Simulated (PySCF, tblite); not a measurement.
A set of runs on `C#C[Si@H](P)[Si](F)(F)F`; the geometry of each is named by its level. Settings lines and outputs come from a driver script.

C2H4F3PSi2.
Atom-mapped SMILES: `[CH:1]#[C:2][Si@H:3]([PH2:4])[Si:5]([F:6])([F:7])[F:8]` (hydrogens: H9 on C1; H10 on Si3; H11, H12 on P4)

Step 1: GFN2-xTB geometry optimisation, gas phase (tblite 0.8.0) (from a force-field or distance-geometry start)
```json
{"job": {"kind": "relax", "xc": "GFN2-xTB", "basis": "xTB"}, "charge": 0, "multiplicity": 1}
```
```
step      E/eV     max force
  0    -723.52622    1.028
  1    -723.56831    1.866
  2    -723.64325    1.119
...
 41    -723.72009    0.013
 42    -723.72013    0.018
 43    -723.72017    0.022
 44    -723.72021    0.014
 45    -723.72022    0.010
```

Energy lowered by 4.5 kcal/mol over 45 steps; largest atomic force 0.010 eV/Å at the end. «max force» is the largest atomic force in eV/Å.

Step 2: GFN2-xTB harmonic vibrations, gas phase (tblite 0.8.0) (on the GFN2-xTB geometry)
```json
{"job": {"kind": "ir", "xc": "GFN2-xTB", "basis": "xTB"}, "charge": 0, "multiplicity": 1}
```
```
(table of modes left out)
```

30 modes from 7 to 3351 cm⁻¹ (unscaled, harmonic); zero-point energy 33.7 kcal/mol; all wavenumbers are real at this level.

Step 3: TDDFT wB97X-D/def2-SVPD, vertical, gas phase, core orbitals frozen in the response (PySCF 2.14.0, density-fitted response routines) (on the GFN2-xTB geometry)
```json
{"job": {"kind": "uv", "xc": "wB97X-D", "basis": "def2-SVPD", "nstates": 8, "ntriplets": 3}, "charge": 0, "multiplicity": 1}
```
```
...
Static polarisability (au): isotropic 98.083, principal 79.051 100.998 114.200
Singlet excitations
state   eV       nm        f      main configurations
  1   5.8971    210.2   0.00129   H->L+1 0.41, H-1->L 0.18, H-2->L+1 0.12
  2   5.9573    208.1   0.10748   H->L 0.74, H-1->L+1 0.10
  3   6.0934    203.5   0.00568   H-1->L 0.50, H->L+1 0.20
  4   6.3480    195.3   0.01040   H->L+3 0.25, H-2->L 0.19, H-1->L+1 0.16
  5   6.6504    186.4   0.03178   H->L+3 0.25, H->L+1 0.24, H->L+2 0.15
  6   6.8328    181.5   0.08155   H->L+4 0.20, H->L+2 0.19, H->L+5 0.16
  7   7.0414    176.1   0.03015   H->L+2 0.44, H->L+4 0.31
  8   7.3209    169.4   0.06925   H-1->L+1 0.38, H-1->L+3 0.14, H-2->L+1 0.12
Triplet excitations (Tamm-Dancoff, eV): 4.9268 5.3488 5.4616
```

HOMO -9.81 eV, LUMO 0.37 eV; lowest singlet 5.90 eV; lowest triplet 4.93 eV (Tamm–Dancoff); mean polarisability 98.1 au.

Hardware: one thread, Arm Neoverse N1 (aarch64), on a shared host. Cost: 97 s wall (with the writing of density and orbital grids), 0.89 GiB resident at most.

Geometry of the electronic-property runs (GFN2-xTB):
```
atom  x, y, z in Å
C1     0.3364    2.6041    0.8715
C2     0.1088    1.5987    0.2490
Si3   -0.3320    0.0361   -0.6513
P4    -2.3344   -0.7780   -0.0182
Si5    1.3830   -1.4393   -0.3391
F6     1.6866   -1.9363    1.1410
F7     1.2742   -2.8086   -1.1395
F8     2.7952   -0.8861   -0.8133
H9     0.5494    3.4874    1.4033
H10   -0.4593    0.3969   -2.0756
H11   -2.0680   -0.7435    1.3429
H12   -2.9387    0.4679    0.0034
```

 (This holds for the electronic-property runs.)

One conformer stands for the species.

The pairwise dispersion term of wB97X-D wasn't added to the energies; at a given geometry it leaves orbitals and properties as they are.
